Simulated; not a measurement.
**H2SSeSi: structure from calculated spectroscopic constants**

These gas-phase data were calculated for one isomer of H2SSeSi at PBE0-D3(BJ)/def2-SVP (harmonic, unscaled wavenumbers; equilibrium rotational constants with average atomic masses):

| Property | Result |
| --- | --- |
| rotational constants | 6.612, 3.411, 2.314 GHz |
| all wavenumbers above 1500 cm⁻¹ | 2286, 2267 |

Candidates:

(1) `[SiH2]1S[Se]1`, a singlet
(2) `S[SiH]=[Se]`, a singlet
(3) `S=[SiH][SeH]`, a singlet

Q: Assign the data to one candidate and say why.

A: Candidate (1). No mode falls between 2500 and 2800 cm⁻¹, where the S–H stretch of (2) would stand. 2 modes lie between 2000 and 2380 cm⁻¹, one for each Si–H bond, while (3) has 1.

The same quantities for all candidates:

```
     rotational constants (GHz)  wavenumbers above 1500 cm⁻¹  E above the lowest, PBE0-D3(BJ)/def2-SVP (kcal/mol)
(1)         6.612, 3.411, 2.314                   2286, 2267                                                 12.1
(2)         19.92, 1.482, 1.379                   2708, 2253                                                  0.0
(3)         20.39, 1.461, 1.364                   2458, 2243                                                  3.6
```

Harmonic stretches to hydrogen usually lie a few per cent above observed fundamentals. Each candidate is one conformer. Programs: an electronic-structure code.

Run times: 6 timed runs behind this (inputs of 5 atoms) took 10 to 66 s of wall time each (median 48 s), on 2 threads of Intel Xeon at 2.5 GHz (Skylake/Cascade Lake). Launch command: `dft run input.yaml --threads 2 --pin off --max-ram 4350MiB --events-out events.jsonl --progress --plain --runs-dir runs`. The hosts were shared with other jobs. The program was a development build.
